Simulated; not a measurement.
Reactions of C₃H₉NO (`CNCOC`).

Program: an electronic-structure code. Geometries: PBE0-D4/def2-TZVP. ΔE: electronic, gas phase. CCSD(T)/CBS is the MP2 limit (def2-TZVPP, def2-QZVPP) plus CCSD(T) − MP2 in def2-TZVPP, frozen cores. This one scheme is used for every species. Functionals use def2-TZVPP. def2 core potentials past Kr. For Ga, Hf, Se outer-core shells are correlated without core-valence functions, which leaves a few kJ/mol of doubt a bond. Scalar relativity is left out up to krypton. Each species was taken in one conformer, which may not be the lowest.

```json
{"reaction": "`CNCOC` + `[NH2][Ga]([SH])[Cl]` → `C[NH][Ga]([SH])[Cl]` + `COCN`", "CCSD(T)/CBS(def2) (eV)": "0.13"}
{"reaction": "`CNCOC` + `COB(O)O` → `COB(O)OC` + `CNCO`", "CCSD(T)/CBS(def2) (eV)": "0.18"}
{"reaction": "`CNCOC` + H₂Se → `COC[SeH]` + CH₃NH₂", "CCSD(T)/CBS(def2) (eV)": "0.03"}
{"reaction": "`CNCOC` + `O=CO` → `COCOC=O` + CH₃NH₂", "CCSD(T)/CBS(def2) (eV)": "0.21"}
{"reaction": "`CNCOC` + `C[NH][Hf]([F])([F])[F]` → `C[N](C)[Hf]([F])([F])[F]` + `CNCO`", "CCSD(T)/CBS(def2) (eV)": "?"}
{"reaction": "`CNCOC` + H–F → `CNCF` + CH₃OH", "CCSD(T)/CBS(def2) (eV)": "?"}
{"reaction": "`CNCOC` + `[Cl][Hf]([Cl])([Cl])[SeH]` → `C[Se][Hf]([Cl])([Cl])[Cl]` + `COCN`", "CCSD(T)/CBS(def2) (eV)": "-0.25"}
```

(1) Fill in the missing values. (Estimate.)

Largest T1 diagnostic: 0.016, for `O=CO`.

## Answers

(1) The calculation gave: `CNCOC` + `C[NH][Hf]([F])([F])[F]` → `C[N](C)[Hf]([F])([F])[F]` + `CNCO`: -0.15 eV; `CNCOC` + H–F → `CNCF` + CH₃OH: +0.05 eV.

Wall times of runs on species here (2 to 14 atoms): PBE0-D4/def2-TZVPP single point (19 runs), 0.15 to 67 s each on 2 to 4 threads, plus one NVIDIA H100 GPU for one of the runs; PBE0-D4/def2-TZVP vibrational analysis (16 runs), 1.2 s to 6.8 min each on 2 to 4 threads, plus one NVIDIA H100 GPU for one of the runs. They ran on various AMD EPYC, Arm Neoverse and Intel Xeon processors (where recorded). Some hosts and some GPUs were shared, and the program was a development build.
